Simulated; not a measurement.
Reactions of `N[SiH](F)[SiH2]O`.

Computed with an electronic-structure code on PBE0-D4/def2-TZVP structures; ΔE is electronic, products minus reactants. CCSD(T)/CBS is the MP2 limit (def2-TZVPP, def2-QZVPP) plus CCSD(T) − MP2 in def2-TZVPP, frozen cores. This one scheme is used for every species. DFT in def2-TZVPP. B3LYP here is the variant with VWN-RPA as its local correlation; programs differ in this. For Ge outer-core shells are correlated without core-valence functions, which leaves a few kJ/mol of doubt a bond. Scalar relativity is left out up to krypton. Each species was taken in one conformer, which may not be the lowest.

| reaction | B3LYP-D4 (kJ/mol) | CCSD(T)/CBS(def2) (kJ/mol) |
| --- | --- | --- |
| `N[SiH](F)[SiH2]O` + `C[SiH](O)F` → `C[SiH](F)[SiH2]O` + `N[SiH](O)F` | -1 | -2 |
| `N[SiH](F)[SiH2]O` + `[SiH3][SiH2]N[SiH2]Cl` → `N[SiH](F)[SiH2][SiH3]` + `O[SiH2]N[SiH2]Cl` | -40 | -45 |
| `N[SiH](F)[SiH2]O` + `CO[SiH2]O[SiH3]` → `O[SiH2][SiH2]O[SiH3]` + `CO[SiH](N)F` | -6 | -6 |
| `N[SiH](F)[SiH2]O` + `C1CCC1` → `O[SiH2][SiH2]F` + `NC1CCC1` | 128 | 128 |
| `N[SiH](F)[SiH2]O` + `O[SiH](O)N[SiH2]F` → `O[SiH2]N[SiH](O)O` + `N[SiH](F)[SiH2]F` | -2 | -1 |
| `N[SiH](F)[SiH2]O` + `C[NH][GeH3]` → `C[N]([GeH3])[SiH2]O` + `N[SiH2]F` | -93 | -100 |
| `N[SiH](F)[SiH2]O` + `BC#C` → `C#C[SiH2]O` + `B[SiH](N)F` | 32 | 20 |
| `N[SiH](F)[SiH2]O` + `CN[SiH](N)O` → `N[Si@H](O)N[Si@@H](N)F` + `C[SiH2]O` | -188 | -197 |
| `N[SiH](F)[SiH2]O` + H₂ → `O[SiH3]` + `N[SiH2]F` | -33 | -37 |
| `N[SiH](F)[SiH2]O` + `O[Si](O)(O)O` → `O[SiH2]O[Si](O)(O)O` + `N[SiH2]F` | -151 | -155 |

Largest T1 diagnostic: 0.014, for `BC#C`.

Wall times of runs on species here (2 to 15 atoms): PBE0-D4/def2-TZVPP single point (29 runs), 0.05 to 14 s each on 2 to 4 threads, plus one NVIDIA H100 GPU for 6 of the runs; PBE0-D4/def2-TZVP vibrational analysis (18 runs), 0.15 s to 11 min each on 2 to 4 threads, plus one NVIDIA H100 GPU for one of the runs. They ran on various AMD EPYC, Arm Neoverse and Intel Xeon processors (where recorded). Some hosts and some GPUs were shared, so the times are rough. The program was a development build.
